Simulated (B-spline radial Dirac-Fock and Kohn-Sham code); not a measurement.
## Core and valence levels of Sg⁶⁺

System: the Sg⁶⁺ ion in the configuration [Rn] 5f14 (predicted ground configuration); nuclear rms radius 5.9666 fm (A = 269).

Calculated with an atomic code on a B-spline grid, using Dirac-Fock ΔSCF + Breit + QED. Correlation and solid-state effects are left out. Energies are counted from the vacuum level.

All terms are in eV, carry their sign (relaxation lowers the binding energy) and add up to the binding energy; ⟨r⟩ is the mean radius of the orbital in the initial state.

```
  subshell  −ε (Koopmans)  relaxation    Gaunt  retardation  self-energy  vacuum polarisation  binding energy  ⟨r⟩ (bohr)
    K (1s)       166165.1     -120.26  -885.55        86.12      -627.01               197.69        164816.1       0.011
   L1 (2s)        33156.3      -71.29  -117.65         9.80      -114.42                35.89         32898.7       0.045
L2 (2p1/2)        32137.2      -78.53  -195.10        15.58       -20.04                 7.23         31866.4       0.035
L3 (2p3/2)        24160.2      -68.61  -111.90        29.08       -10.53                -0.96         23997.2       0.048
   M1 (3s)         8889.9      -41.13   -25.07         2.27       -26.74                 8.61          8807.8       0.118
M2 (3p1/2)         8416.2      -43.23   -40.54         2.51        -5.44                 1.94          8331.4       0.109
M3 (3p3/2)         6497.0      -37.77   -22.64         6.20        -3.02                -0.31          6439.4       0.131
M4 (3d3/2)         5772.1      -42.13   -17.62         1.85         1.42                -0.35          5715.3       0.112
M5 (3d5/2)         5424.4      -40.50   -12.53         2.01         0.60                -0.31          5373.6       0.118
   N1 (4s)         2555.6      -20.20    -6.34         0.58        -7.50                 2.44          2524.6       0.253
N2 (4p1/2)         2330.1      -20.59   -10.28         0.59        -1.40                 0.54          2299.0       0.249
N3 (4p3/2)         1790.3      -17.70    -5.13         1.59        -0.75                -0.11          1768.2       0.289
N4 (4d3/2)         1439.6      -18.32    -3.28         0.28         0.44                -0.11          1418.6       0.281
N5 (4d5/2)         1347.1      -17.55    -2.00         0.34         0.22                -0.10          1328.0       0.292
N6 (4f5/2)          886.1      -18.99    -0.36        -0.12         0.44                -0.09           867.0       0.273
N7 (4f7/2)          859.9      -18.57     0.24        -0.10         0.34                -0.08           841.7       0.278
   O1 (5s)          692.1       -8.27    -1.60         0.14        -2.08                 0.68           681.0       0.510
O2 (5p1/2)          593.6       -7.99    -2.53         0.12        -0.34                 0.14               ?       0.523
O3 (5p3/2)          448.1       -6.24    -1.11         0.40        -0.16                -0.04           441.0       0.603
O4 (5d3/2)          302.8       -5.51    -0.52         0.04         0.13                -0.03           296.9       0.650
O5 (5d5/2)          281.1       -5.06    -0.23         0.05         0.08                -0.03           275.9       0.677
O6 (5f5/2)          112.2       -3.45     0.14        -0.04         0.09                -0.02           109.0       0.835
O7 (5f7/2)          108.3       -3.24     0.23        -0.04         0.07                -0.02           105.3       0.856
   P1 (6s)          173.9       -1.39    -0.33         0.02        -0.48                 0.16           171.9       1.083
P2 (6p1/2)          138.4       -1.23    -0.48         0.01        -0.07                 0.03           136.7       1.162
P3 (6p3/2)          109.1       -0.69    -0.18         0.07        -0.02                -0.01           108.3       1.373
```

Q: Which binding energy belongs in the row of O2 (5p1/2)?

A: 583.0 eV, the sum of the terms in that row (to rounding).

For the deepest level, K (1s), the Breit terms make up -0.485 % of the binding energy, QED -0.260 % and orbital relaxation -0.073 %.

Spin-orbit splittings: 2p 7869.1 eV, 3p 1892.0 eV, 3d 341.6 eV, 4p 530.8 eV, 4d 90.59 eV, 4f 25.29 eV, 5p 142.1 eV, 5d 21.03 eV.

Going to the tabulated ground configuration of the next ion removes an electron from O7 (5f7/2), computed at 105.3 eV. NIST lists 109 ± 2 eV as the ionisation energy of this species (theoretical), +3.67 eV from the computed value.
